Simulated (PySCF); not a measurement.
## Run times: radon in x2c-QZVPPall-2c

Measured wall times of calculations with PySCF 2.14 in x2c-QZVPPall-2c (16s16p12d7f1g, 182 functions), with two-component X2C-1e, run from one Python driver. Hardware: 4 threads of Neoverse-V2 on a shared host, 12 GiB allowed. The two-electron integrals over 182 functions were computed once and kept in memory (33 CPU seconds with the set-up); the times below exclude them.

Launch command (the driver calls PySCF for each step listed in the task file):

```bash
OMP_NUM_THREADS=4 python sorun2.py TASK.json OUT
```

| species | step | iterations | wall time (s) |
| --- | --- | --- | --- |
| Rn³⁺ [Xe] 4f14 5d10 6s2 6p3 | GHF, spin-free | 7 | 11 |
| Rn³⁺ [Xe] 4f14 5d10 6s2 6p3 | GMP2 (23 electrons), spin-free |  | 6.4 |
| Rn³⁺ [Xe] 4f14 5d10 6s2 6p3 | GHF, screened spin-orbit | 11 | 30 |
| Rn³⁺ [Xe] 4f14 5d10 6s2 6p3 | GMP2 (23 electrons), screened spin-orbit |  | 3.2 |
| Rn⁴⁺ [Xe] 4f14 5d10 6s2 6p2 | GHF, spin-free | 7 | 11 |
| Rn⁴⁺ [Xe] 4f14 5d10 6s2 6p2 | GMP2 (22 electrons), spin-free |  | 3 |
| Rn⁴⁺ [Xe] 4f14 5d10 6s2 6p2 | GHF, screened spin-orbit | 7 | 25 |
| Rn⁴⁺ [Xe] 4f14 5d10 6s2 6p2 | GMP2 (22 electrons), screened spin-orbit |  | 3 |

Peak memory of the process: 1.6 GiB. Times on a shared host vary from run to run.
